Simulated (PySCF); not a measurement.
HNaO, singlet, geometry from GFN2-xTB (such geometries of metal compounds can be far from the true shape).

PySCF was given this input:
```python
from pyscf import gto, scf, dft

mol = gto.M(
    atom='''
Na   -0.607087   -0.345670   -0.499162
O     0.685963    0.344731    0.564711
H     1.190254    1.044526    0.973099
''',
    basis='def2-svp',
    charge=0,
    spin=0,
    verbose=4,
)

mf = dft.RKS(mol)
mf.xc = 'b3lyp'
mf.kernel()
mf.analyze()
```

**Question.** Give the HOMO-LUMO gap at the level PySCF with B3LYP/def2-SVP.

**Answer.** 3.44 eV

**Question.** Give the nuclear repulsion energy at the level B3LYP/def2-SVP.

**Answer.** 32.2967 Eh

**Question.** Give the number of basis functions at the level B3LYP/def2-SVP.

**Answer.** 34

**Question.** Give the total energy at the level B3LYP/def2-SVP.

**Answer.** -238.0079 Eh
